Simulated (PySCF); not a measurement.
Ligands exchanged one at a time, Ge F-OCH3. All species are isolated molecules in the gas phase. One relaxed conformer stands for each flexible species; it need not be the lowest. Strings in code marks are SMILES.

These are PBE-D3(BJ)/def2-TZVP // B3LYP-D3(BJ)/def2-SVP in PySCF 2.14.0 values and carry that method's errors. 

```
species                                                                                               HOMO–LUMO gap (eV)  HOMO (eV)
----------------------------------------------------------------------------------------------------  ------------------  ---------
0 of 4 F replaced by OCH3                                                                                           7.36     -10.47
1 of 4 F replaced by OCH3 (`C[O][Ge]([F])([F])[F]`)                                                                 5.30      -7.67
2 of 4 F replaced by OCH3 (`[O]([Ge]([F])([O]C)[F])C` (C–O–Ge–F torsion 170°, F–Ge–O–C torsion 67°))                5.37      -7.15
3 of 4 F replaced by OCH3 (`C[O][Ge]([O]C)([F])[O]C`)                                                               5.50        ___
4 of 4 F replaced by OCH3                                                                                            ___      -6.45
```

Q: Complete the blanks.

A: 
- 3 of 4 F replaced by OCH3 (`C[O][Ge]([O]C)([F])[O]C`), HOMO (eV): -6.77
- 4 of 4 F replaced by OCH3, HOMO–LUMO gap (eV): 5.53
